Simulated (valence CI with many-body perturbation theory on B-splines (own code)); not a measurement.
# Forbidden lines of Mt VII

Level of theory: relativistic CI+MBPT: three valence electrons over a frozen Dirac-Fock core [Rn] 5f14, a basis of 9 s, 9 p, 10 d, 8 f, 5 g, 3 h, 1 i functions for each j, with the one-electron correlation potential Σ1, the two-electron term Σ2, the three-electron term Σ3, Breit, model QED; selected CI, second order for the rest, scaled by the run's own slope (own B-spline code, finite nucleus).

No measured spectrum was set against this ion. As an estimate, terms of the open shell hold to 2 to 4 % of their energy, and close levels can change places; different configurations can be misplaced against each other by 1,000 to 8,000 cm⁻¹. Core correlation moves these levels by up to 18000 cm⁻¹, and in measured spectra 5 to 20 % of such shifts remained as error; rates that hang on mixing are uncertain with them. The start configuration was taken from a lighter ion of the sequence.

Lines 1 to 50 of 120 in falling wavelength, among levels below 244000 cm⁻¹, chosen from the decays that carry over 1 % of a level's rate. Wavelengths and rates use the calculated energies, so an error of 2000 cm⁻¹ moves a line at 5956 nm by 120 % and its rate by three times that or more. Electric multipoles are in the length gauge, E1 and E2 with the static RPA response of the core. S is in atomic units (e²a₀⁴ for E2 and M2, e²a₀⁶ for E3), for M1 in squared Bohr magnetons. Weak lines are less certain than strong ones. Lines between different terms over intervals too small for the method are left out, as are lines whose strength nearly cancels. Where a level lies close to another of its J and parity, the split of strength between their lines is uncertain. Intervals below about 2000 cm⁻¹, as at the head of this list, are uncertain by tens of per cent.

Levels are named by their leading jj configuration (3d3/2^4 stands for four electrons in 3d with j = 3/2), which in mixed levels can hold well under half, so a name can repeat and another be missing. Letters in brackets count levels of one name in rising energy.

```tsv
λ vac (nm)	Upper	Lower	Type	A (s⁻¹)	S (a.u.)
5956	(6d3/2^2 6d5/2) J=9/2	(6d3/2^2 6d5/2) J=7/2	M1	4.46e-02	3.49e+00
2949	(6d3/2^2 6d5/2) J=1/2	(6d3/2^2 6d5/2) J=3/2	M1	8.59e-01	1.63e+00
1434	(6d3/2^2 7s) J=5/2	(6d3/2^2 7s) J=3/2	M1	9.08e+00	5.95e+00
1417	(6d3/2 6d5/2^2) J=5/2 [b]	(6d3/2 6d5/2^2) J=3/2 [a]	M1	2.57e+00	1.63e+00
1344	(6d3/2^2 6d5/2) J=7/2	(6d3/2^2 6d5/2) J=5/2 [a]	M1	8.16e+00	5.87e+00
1209	(6d3/2 6d5/2^2) J=11/2	(6d3/2 6d5/2^2) J=9/2	M1	3.14e+00	2.47e+00
796.0	(6d3/2 6d5/2^2) J=5/2 [a]	(6d3/2 6d5/2^2) J=7/2 [a]	M1	6.34e+00	7.11e-01
735.3	(6d3/2^2 7s) J=3/2	(6d3/2 6d5/2^2) J=3/2 [a]	M1	4.82e+00	2.84e-01
651.9	(6d3/2 6d5/2^2) J=5/2 [a]	(6d3/2^2 6d5/2) J=5/2 [b]	M1	1.79e+01	1.10e+00
643.4	(6d5/2^3) J=3/2	(6d3/2 6d5/2^2) J=3/2 [b]	M1	1.13e+01	4.46e-01
638.0	(6d3/2 6d5/2^2) J=5/2 [b]	(6d3/2^2 6d5/2) J=5/2 [b]	M1	4.63e+01	2.68e+00
603.2	(6d3/2^2 6d5/2) J=5/2 [b]	(6d3/2^2 6d5/2) J=7/2	M1	5.06e+00	2.47e-01
593.9	(6d3/2 6d5/2 7s) J=7/2 [a]	(6d3/2^2 7s) J=5/2	M1	1.30e+02	8.05e+00
584.4	(6d5/2^3) J=9/2	(6d3/2 6d5/2^2) J=11/2	M1	1.29e+01	9.54e-01
577.2	(6d3/2 6d5/2^2) J=7/2 [b]	(6d3/2 6d5/2^2) J=7/2 [a]	M1	1.03e+01	5.88e-01
531.5	(6d3/2^2 6d5/2) J=5/2 [a]	(6d3/2^3) J=3/2	M1	1.90e+02	6.34e+00
529.0	(6d3/2^2 6d5/2) J=5/2 [b]	(6d3/2^2 6d5/2) J=3/2	M1	4.04e+01	1.33e+00
516.6	(6d3/2 6d5/2^2) J=7/2 [a]	(6d3/2^2 6d5/2) J=7/2	M1	7.72e+01	3.16e+00
497.4	(6d3/2 6d5/2^2) J=7/2 [b]	(6d3/2^2 6d5/2) J=5/2 [b]	M1	1.10e+01	4.01e-01
493.7	(6d3/2 6d5/2^2) J=3/2 [b]	(6d3/2 6d5/2^2) J=1/2	M1	4.88e+01	8.70e-01
493.2	(6d5/2^3) J=5/2	(6d3/2 6d5/2^2) J=3/2 [b]	M1	1.54e+01	4.11e-01
489.8	(6d3/2 6d5/2^2) J=3/2 [b]	(6d3/2 6d5/2^2) J=3/2 [a]	M1	6.23e+01	1.09e+00
481.5	(6d3/2 6d5/2^2) J=9/2	(6d3/2^2 6d5/2) J=9/2	M1	1.43e+02	5.91e+00
450.0	(6d3/2^2 7s) J=3/2	(6d3/2^2 6d5/2) J=5/2 [b]	M1	7.89e+00	1.07e-01
445.5	(6d3/2 6d5/2^2) J=9/2	(6d3/2^2 6d5/2) J=7/2	M1	9.95e+01	3.26e+00
417.8	(6d3/2^2 6d5/2) J=3/2	(6d3/2^3) J=3/2	M1	1.63e+02	1.76e+00
416.3	(6d3/2^2 6d5/2) J=5/2 [b]	(6d3/2^2 6d5/2) J=5/2 [a]	M1	8.43e+00	1.35e-01
414.4	(6d3/2 6d5/2^2) J=3/2 [a]	(6d3/2^2 6d5/2) J=1/2	M1	5.36e+01	5.65e-01
411.6	(6d3/2 6d5/2^2) J=1/2	(6d3/2^2 6d5/2) J=1/2	M1	2.84e+02	1.47e+00
394.0	(6d5/2^3) J=9/2	(6d3/2 6d5/2^2) J=9/2	M1	2.16e+02	4.90e+00
380.8	(6d3/2^2 6d5/2) J=7/2	(6d3/2^3) J=3/2	E2	2.22e-01	1.27e+00
373.2	(6d3/2 6d5/2^2) J=7/2 [a]	(6d3/2^2 6d5/2) J=5/2 [a]	M1	3.49e+02	5.38e+00
366.0	(6d3/2^2 6d5/2) J=1/2	(6d3/2^3) J=3/2	M1	5.85e+01	2.13e-01
366.0	(6d3/2^2 6d5/2) J=1/2	(6d3/2^3) J=3/2	E2	2.70e+00	3.16e+00
363.3	(6d3/2 6d5/2^2) J=3/2 [a]	(6d3/2^2 6d5/2) J=3/2	M1	3.26e+02	2.32e+00
361.2	(6d3/2 6d5/2^2) J=1/2	(6d3/2^2 6d5/2) J=3/2	M1	1.92e+01	6.72e-02
351.2	(6d5/2^3) J=9/2	(6d3/2 6d5/2^2) J=7/2 [a]	M1	3.09e+02	4.96e+00
344.4	(6d3/2 6d5/2^2) J=3/2 [b]	(6d3/2^2 6d5/2) J=5/2 [b]	M1	1.48e+02	8.99e-01
344.3	(6d3/2 6d5/2^2) J=11/2	(6d3/2^2 6d5/2) J=9/2	M1	1.11e+02	2.02e+00
342.5	(6d3/2^2 7s) J=5/2	(6d3/2^2 6d5/2) J=5/2 [b]	M1	1.98e+01	1.77e-01
342.3	(6d5/2^3) J=5/2	(6d3/2 6d5/2^2) J=7/2 [b]	M1	6.32e+01	5.64e-01
342.0	(6d5/2^3) J=3/2	(6d3/2 6d5/2^2) J=5/2 [a]	M1	2.09e+02	1.24e+00
335.8	(6d3/2 6d5/2 7s) J=5/2 [a]	(6d3/2^2 7s) J=3/2	M1	1.80e+02	1.51e+00
329.4	(6d3/2 6d5/2 7s) J=7/2 [a]	(6d3/2 6d5/2^2) J=5/2 [b]	M1	7.16e+01	7.59e-01
313.3	(6d3/2 6d5/2^2) J=5/2 [a]	(6d3/2^2 6d5/2) J=7/2	M1	3.00e+01	2.05e-01
310.0	(6d3/2 6d5/2^2) J=5/2 [b]	(6d3/2^2 6d5/2) J=7/2	M1	5.70e+01	3.78e-01
306.4	(6d3/2 6d5/2^2) J=3/2 [a]	(6d3/2^2 6d5/2) J=5/2 [a]	M1	1.51e+02	6.46e-01
297.3	(6d5/2^3) J=5/2	(6d3/2 6d5/2^2) J=5/2 [b]	M1	2.26e+02	1.32e+00
294.3	(6d5/2^3) J=5/2	(6d3/2 6d5/2^2) J=5/2 [a]	M1	8.91e+01	5.05e-01
292.0	(6d3/2 6d5/2^2) J=5/2 [a]	(6d3/2^2 6d5/2) J=3/2	M1	1.60e+02	8.85e-01
```

Timing: the calculation behind this took 2.9 min of wall time on one thread of Intel Xeon at 2.3 GHz. The host was shared, so the time is rough.
